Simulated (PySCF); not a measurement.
Compound: 2-ethoxyethyl acetate, C6H12O3.
SMILES with atom numbers: `[CH3:1][CH2:2][O:3][CH2:4][CH2:5][O:6][C:7]([CH3:8])=[O:9]` (hydrogens: H10, H11, H12 on C1; H13, H14 on C2; H15, H16 on C4; H17, H18 on C5; H19, H20, H21 on C8)

A linear-response calculation (PySCF, def2-SVPD basis, gas phase, vertical, core orbitals frozen in the response) gave these numbers; the functional is withheld.

Orbital energies (eV): HOMO-3 -9.19, HOMO-2 -8.80, HOMO-1 -8.13, HOMO -7.50, LUMO 0.14, LUMO+1 0.60, LUMO+2 0.87.

```
state  E (eV)       f  main configurations (H = HOMO, L = LUMO)
   S1    5.93  0.0008                               H-1→L (95%)
   S2    6.74   0.024                                 H→L (96%)
   S3    7.04   0.031                  H→L+1 (81%), H→L+2 (15%)
   S4    7.41  0.0007                  H→L+2 (71%), H→L+1 (14%)
   S5    7.60  0.0082                               H→L+3 (96%)
   S6    7.63   0.027              H-1→L+1 (72%), H-1→L+2 (21%)
```

Triplets (Tamm–Dancoff): T1 5.40 eV, H-1→L (94%); T2 5.99 eV, H-3→L (38%), H→L (35%), H-2→L (14%); T3 6.85 eV, H→L (38%), H→L+1 (32%), H-3→L (10%); T4 6.99 eV, H→L+1 (41%), H→L (24%), H→L+2 (14%).

Vertical ionisation energy by ΔSCF with the same functional: 9.40 eV. Mean static polarisability: 86.4 au.

Task: Which of these was used?
A. PBE0
B. PBE
C. HF
D. wB97X-D

Result: A. PBE0 is a global hybrid with 25% exact exchange. In this run −ε(HOMO) = 7.50 eV differs from the ΔSCF value by -1.89 eV, and S1 differs from the orbital gap of 7.64 eV by -1.71 eV. The ratio −ε(HOMO)/IP is 0.80. Usual ranges for neutral molecules in this basis: 0.7 to 0.83 with PBE0, 0.5 to 0.7 with PBE, 0.89 to 0.99 with wB97X-D; with Hartree–Fock the ratio is 1 or more (Koopmans' value less the relaxation energy is the ΔSCF value).

Theory: TDDFT PBE0/def2-SVPD, vertical, gas phase, core orbitals frozen in the response in PySCF 2.14.0, density-fitted response routines. Geometry: PBE0-D3(BJ)/def2-SVP, one conformer, isolated molecule.

Timing: the TDDFT PBE0/def2-SVPD run behind this (21 atoms in its input) took 5.4 min of wall time on one thread (processor not recorded).
